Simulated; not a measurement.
Reactions of BH4N, SMILES `BN`.

Computed with an electronic-structure code on PBE0-D4/def2-TZVP structures; ΔE is electronic, products minus reactants. CBS: MP2 limit from def2 TZ/QZ plus the TZ coupled-cluster correction, frozen cores. Small cases extrapolate CCSD(T) itself. DFT in def2-TZVPP. Open shells (•) are unrestricted, without spin–orbit coupling. Spin–orbit coupling would lower the free atoms: a little for B. Elements past krypton have def2 core potentials. For Sb, Te outer-core shells are correlated without core-valence functions, so the limit isn't a true one: a few kJ/mol of doubt a bond, and 10 to 20 or more in all where bonds break to atoms. One conformer a species, not always the lowest.

```tsv
reaction	CCSD(T)/CBS(def2) (kJ/mol)
`BN` + `N[SiH2]F` → `BN[SiH2]F` + NH₃	?
`BN` + `BO` → `BOB` + NH₃	34
`BN` → H• + `B[NH]`•	516
`BN` + `FC([SiH3])S` → `BSC(F)[SiH3]` + NH₃	?
`BN` + `F[C](F)F`• → `B[NH]`• + `FC(F)F`	37
`BN` + `[SbH2][TeH]` → `[BH2][SbH][TeH]` + NH₃	125
`BN` + `C=[CH][AlH][CH3]` → `B[C](=C)[AlH][CH3]` + NH₃	123
`BN` → B• + 4 H• + N•	2092
`BN` + `CC(C)N` → `BNC(C)C` + NH₃	?
```

Task: Fill in the missing values. (Estimate.)

Result: Computed: `BN` + `N[SiH2]F` → `BN[SiH2]F` + NH₃: +11.9 kJ/mol; `BN` + `FC([SiH3])S` → `BSC(F)[SiH3]` + NH₃: +48.1 kJ/mol; `BN` + `CC(C)N` → `BNC(C)C` + NH₃: -12.2 kJ/mol.

Largest T1 diagnostic: 0.030, for `B[NH]`•, so its coupled-cluster energy is less sure.

Extrapolated directly: `BN` + `BO` → `BOB` + NH₃; `BN` → B• + 4 H• + N•.

Wall-clock times of runs on species here (4 to 15 atoms): PBE0-D4/def2-TZVPP single point (17 runs), 0.46 to 5.5 s each; PBE0-D4/def2-TZVP relaxation (17 runs), 2.4 to 64 s each; CCSD(T)/def2-TZVPP single point (17 runs), 1.6 s to 11 min each; PBE0-D4/def2-TZVP vibrational analysis (16 runs), 7.5 s to 2.9 min each. They ran on 2 to 4 threads of various AMD EPYC, Arm Neoverse and Intel Xeon processors (where recorded). Some hosts were shared with other jobs. The program was a development build.
